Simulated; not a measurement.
The numbers below are computed, except where a source is named.
Pa88+, 3 electrons, occupied as [He] 2s1.

Code: a radial shooting solver on a logarithmic mesh with Libxc functionals. Model: scalar-relativistic Kohn-Sham, PBE, spin-polarised, spherical densities, finite nucleus; open shells are filled with parallel spins first (spin-orbit coupling, left out, can overturn this in heavy ions); Fermi nuclear charge, rms radius 5.6995 fm.

Energy parts (hartree):
total: -10572.9195
kinetic: 13944.2545
electron-nucleus: -24629.2569
Hartree: 193.1727
exchange-correlation: -81.0898

Orbitals (lengths in bohr, moments of r in powers of bohr):
| orbital | occ. | eigenvalue (hartree) | <r^2> | <1/r> | <r> | <r^4> |
|---|---|---|---|---|---|---|
| 1s up | 1 | -4615.428 | 0.0002677 | 120.6 | 0.01382 | 2.033e-07 |
| 1s down | 1 | -4614.061 | 0.0002677 | 120.6 | 0.01382 | 2.031e-07 |
| 2s up | 1 | -1172.046 | 0.003729 | 29.63 | 0.05607 | 0.00002389 |

The highest occupied level is 2s up at -31893 eV. Spin moment in Bohr magnetons: 1. Summed over all electrons, <r^2> = 0.004264 bohr^2, which gives a Langevin (diamagnetic) susceptibility term of -0.00338 x 10^-6 cm^3/mol. The spin density at the nucleus is 436562 e/bohr^3 (1s 829, 2s 435733). The density falls to 0.001 e/bohr^3 at r = 0.22 bohr. For comparison, the ionisation energy in NIST's Atomic Spectra Database is 31972 eV (theoretical). In exact Kohn-Sham theory the highest level is minus the ionisation energy, but local and semilocal functionals leave it too shallow, through self-interaction and a potential that decays too fast; potentials with the right tail come closer. The electron density at the nucleus is 5.711e+06 e/bohr^3 (large components only).

Time and hardware: the calculation behind this took 0.05 s on one thread (processor not recorded).
